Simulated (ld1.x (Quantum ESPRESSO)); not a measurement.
## BLYP RRKJ dataset for Mn, scalar-relativistic all-electron reference.

* Element: Mn
* Generator: ld1.x (Quantum ESPRESSO) 7.5
* Type: norm-conserving RRKJ (Kleinman–Bylander form)
* Functional: BLYP
* Relativity: scalar-relativistic
* Frozen core: [Ar]
* Valence charge: 7
* Reference configuration: 3d5.5 4s1.5 4p0
* Partial waves: 4p (bound, empty): rc 4.05 bohr; 3d (bound): rc 1.10 bohr; 4s (bound): rc 2.05 bohr
* Local potential: the s channel
* Core correction: a·sin(br)/r model core inside 0.55 bohr

All-electron outer shells of the reference configuration (BLYP, scalar-relativistic, ld1.x):

| shell | level (eV) | outermost node (bohr) | outermost maximum (bohr) |
| --- | --- | --- | --- |
| 3s | -83.28 | 0.34 | 0.74 |
| 3p | -52.15 | 0.31 | 0.75 |
| 3d | -4.80 | – | 0.76 |
| 4s | -4.53 | 1.06 | 2.57 |
| 4p | -1.08 | 1.17 | 3.65 |

What the tests gave:

| Item | Value |
| --- | --- |
| Cutoffs needed | 140 Ry and 160 Ry (the cutoffs (Ry, on a coarse ladder) from which the occupation-weighted sum of valence levels, in a spherical-Bessel basis at the reference potential, stays within 10 and 1 mRy of its value at 400 Ry) |
| Ghost test | no extra level below or beside the all-electron valence levels (p, d, s, f tested) (spherical-Bessel basis up to 400 Ry, 20 bohr box) |
| Largest excitation error | -3331 meV (all-electron minus pseudo) for 3d3 4s0 4p0, out of 7 test configurations |

Generation and tests took about 1 s on one core of a shared server CPU.
